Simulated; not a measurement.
Mt, configuration [Hg] 5f14 6p5 6d7 7s2 7d1 (a chosen configuration; the ground configuration is not known).

Method: non-relativistic Kohn-Sham, TASK exchange with Perdew-Wang LDA correlation, spin-unpolarised, spherical densities, point nucleus; meta-GGA in the generalised Kohn-Sham scheme; relativity is left out, which matters for an element this heavy; computed with a radial shooting solver on a logarithmic mesh with Libxc functionals.

Energy parts (eV):
| part | energy |
|---|---|
| total | -1044504.98 |
| kinetic | 1044265.90 |
| electron-nucleus | -2475764.13 |
| Hartree | 402548.05 |
| exchange-correlation | -15554.80 |

Orbitals (lengths in bohr, moments of r in powers of bohr):
orbital  occ.  eigenvalue (eV)      <r>       <r^4>
1s          2        -142987.9  0.01386   1.658e-07
2s          2        -25732.70  0.05766  0.00002525
2p          6        -25032.38  0.04853  0.00001550
3s          2        -6890.919   0.1418   0.0007712
3p          6        -6535.691   0.1339   0.0006575
3d         10        -5869.799   0.1152   0.0004052
4s          2        -1924.497   0.2936     0.01319
4p          6        -1750.282   0.2907     0.01309
4d         10        -1422.429   0.2820     0.01248
4f         14        -961.0371   0.2608     0.01025
5s          2        -467.6537   0.5796      0.1948
5p          6        -392.0681   0.5945      0.2208
5d         10        -254.9415   0.6312      0.2985
5f         14         -81.4687   0.7376      0.6774
6s          2         -80.9920    1.240       4.196
6p          5         -56.3937    1.350       6.167
6d          7         -18.1864    1.753       21.11
7s          2         -10.0472    3.089       167.8
7d          1          -0.4534    13.66       60760

The highest occupied level is 7d at -0.453 eV. Virial ratio -V/T = 2.00023. Summed over all electrons, <r^2> = 285.0 bohr^2, which gives a Langevin (diamagnetic) susceptibility term of -226 x 10^-6 cm^3/mol.

Empty levels of this run are not shown, since the potential may be unsettled where no density lies.

Cost: the run behind this took 0.25 s on one thread (processor not recorded).
